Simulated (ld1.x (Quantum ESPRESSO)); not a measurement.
## ytterbium: TM pseudisation with LDA (PZ), fully relativistic reference atom.

```json
{
 "Element": "ytterbium",
 "Generator": "ld1.x (Quantum ESPRESSO) 7.5",
 "Type": "norm-conserving Troullier–Martins (Kleinman–Bylander form)",
 "Functional": "LDA (PZ)",
 "Relativity": "fully relativistic",
 "Frozen core": "[Kr] 4d10 4f14",
 "Valence charge": "10",
 "Reference configuration": "5s2 5p6 5d0 6s2 6p0",
 "Partial waves": "5p (bound): rc 2.05 bohr; 5d (bound, empty): rc 3.75 bohr; 5s (bound): rc 1.65 bohr",
 "Local potential": "the s channel",
 "Core correction": "none"
}
```

Open shells are filled in proportion to 2j + 1 (rel_dist='average').

Occupied shells without a wave of their own: 6s. They enter only through the test configuration that unscreens the potential.

All-electron outer shells of the reference configuration (LDA (PZ), scalar-relativistic, ld1.x):

| shell | level (eV) | outermost node (bohr) | outermost maximum (bohr) |
| --- | --- | --- | --- |
| 4d | -177.78 | 0.24 | 0.49 |
| 5s | -55.09 | 0.58 | 1.07 |
| 5p | -27.58 | 0.62 | 1.24 |
| 6s | -4.08 | 1.46 | 3.20 |
| 4f | -3.24 | – | 0.49 |
| 6p | -1.16 | 1.81 | 4.66 |
| 5d | -0.83 | 0.70 | 2.12 |

Results:

* Cutoffs needed: 50 Ry and 70 Ry (the cutoffs (Ry, on a coarse ladder) from which the occupation-weighted sum of valence levels, in a spherical-Bessel basis at the reference potential, stays within 10 and 1 mRy of its value at 400 Ry)
* Ghost test: no extra level below or beside the all-electron valence levels (p1/2, p3/2, d3/2, d5/2, s, f tested) (spherical-Bessel basis up to 400 Ry, 20 bohr box)
* Largest excitation error: -1205 meV (all-electron minus pseudo) for 5s2 5p6 5d0 6s0 6p0, out of 7 test configurations

The potential misses its own reference levels by up to 0.3 eV.

Generation and tests took about 4.7 s on one core of a shared server CPU.
